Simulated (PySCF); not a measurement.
Job file and geometry (Å, from GFN2-xTB) of an NMR shielding run on `[Ge@@H]([C]#CC)([CH2]C)[CH2][SiH3]`, C$_{6}$H$_{14}$GeSi, GIAO PBE0/pcSseg-1 NMR shielding, non-relativistic, gas phase (PySCF 2.14.0, density-fitted response routines); density fitting, a coarse starting grid and PySCF grid level 2 are the driver's defaults:

```
$ OMP_NUM_THREADS=1 python probes_run.py task.json out

{"job": {"kind": "nmr", "xc": "PBE0", "basis": "pcSseg-1"}, "charge": 0, "multiplicity": 1}
C      4.017855    -1.436605    -0.377144
C      2.754868    -0.817824    -0.034698
C      1.708777    -0.296787     0.262798
Ge     0.025501     0.489361     0.691663
C     -1.300668    -0.960566     0.992121
C     -1.595391    -1.752515    -0.273196
C     -0.501145     1.731504    -0.758435
Si    -2.173844     2.570115    -0.453887
H      4.655777    -1.493263     0.504777
H      4.523997    -0.849433    -1.143222
H      3.848787    -2.444080    -0.757238
H      0.240483     1.261643     1.980831
H     -0.917243    -1.631587     1.762625
H     -2.221792    -0.524217     1.381140
H     -2.033926    -1.109986    -1.035330
H     -0.677067    -2.178167    -0.675811
H     -2.290914    -2.566763    -0.071997
H      0.275985     2.488025    -0.863984
H     -0.524869     1.176584    -1.696381
H     -2.142020     3.300829     0.815651
H     -2.443821     3.499214    -1.555813
H     -3.239739     1.563902    -0.406990
```

Question: What does the program print?

Answer: 
```
coarse grid: 79520 points
cycle   1  E = -2602.4548314205  dE = -1.849e-01  |g| = 1.007e+00  |ddm| = 4.602e+00
cycle   2  E = -2602.4120490617  dE =  4.278e-02  |g| = 1.070e+00  |ddm| = 1.536e+00
cycle   3  E = -2602.5686405078  dE = -1.566e-01  |g| = 1.187e-01  |ddm| = 9.173e-01
cycle   4  E = -2602.5694718312  dE = -8.313e-04  |g| = 9.738e-02  |ddm| = 1.459e-01
cycle   5  E = -2602.5717541006  dE = -2.282e-03  |g| = 1.486e-02  |ddm| = 7.427e-02
cycle   6  E = -2602.5718088375  dE = -5.474e-05  |g| = 3.627e-03  |ddm| = 1.677e-02
cycle   7  E = -2602.5718121044  dE = -3.267e-06  |g| = 9.734e-04  |ddm| = 4.465e-03
final grid: 167424 points
cycle   8  E = -2602.5718358625  dE =  3.654e-08  |g| = 1.209e-03  |ddm| = 4.155e-03
cycle   9  E = -2602.5718355641  dE =  2.984e-07  |g| = 1.621e-03  |ddm| = 2.720e-03
cycle  10  E = -2602.5718362371  dE = -6.730e-07  |g| = 9.005e-05  |ddm| = 1.550e-03
cycle  11  E = -2602.5718362393  dE = -2.165e-09  |g| = 2.584e-05  |ddm| = 1.153e-04
cycle  12  E = -2602.5718362394  dE = -1.314e-10  |g| = 9.882e-06  |ddm| = 2.484e-05
converged SCF energy = -2602.5718362394

GIAO shielding tensors (ppm)
atom      isotropic    diamagn.    paramagn.     s11        s22        s33       span
  0 C      180.974     252.585     -71.611    172.433    172.704    197.785     25.352
  1 C       75.294     276.298    -201.004    -23.502    -17.982    267.365    290.867
  2 C      101.345     269.350    -168.005      9.705     19.777    274.553    264.848
  3 Ge    1433.787    2757.825   -1324.039   1358.057   1428.367   1514.937    156.881
  4 C      175.171     252.355     -77.183    170.842    173.567    181.104     10.262
  5 C      176.668     248.853     -72.185    170.111    172.650    187.242     17.131
  6 C      196.496     256.570     -60.074    192.146    196.995    200.348      8.202
  7 Si     425.096     879.138    -454.043    401.174    405.315    468.797     67.623
  8 H       29.678      26.857       2.821     24.421     27.841     36.770     12.349
  9 H       29.678      28.692       0.986     24.364     28.143     36.529     12.165
 10 H       29.693      29.923      -0.230     24.319     28.353     36.407     12.088
 11 H       27.144      30.930      -3.786     20.443     22.282     38.707     18.264
 12 H       30.672      32.238      -1.566     25.798     28.409     37.809     12.011
 13 H       30.726      32.487      -1.761     26.380     28.412     37.385     11.006
 14 H       30.723      32.484      -1.761     25.286     30.881     36.003     10.718
 15 H       30.410      32.756      -2.346     24.924     30.291     36.015     11.090
 16 H       30.317      28.905       1.412     25.084     26.992     38.876     13.793
 17 H       31.609      31.852      -0.243     25.179     29.587     40.059     14.880
 18 H       31.479      34.084      -2.605     26.290     29.787     38.361     12.072
 19 H       27.870      28.653      -0.782     24.058     26.152     33.402      9.344
 20 H       27.561      27.744      -0.183     23.666     24.888     34.129     10.463
 21 H       27.866      29.241      -1.375     23.360     27.757     32.481      9.121
```

Relativistic effects, spin–orbit coupling among them, are left out; they matter for Ge and for the light atoms bonded to it.

Size and cost of the density-fitted run: 237 basis functions, 100 s wall time on 1 thread of an Arm Neoverse N1, shared host; peak memory 1.1 GiB.
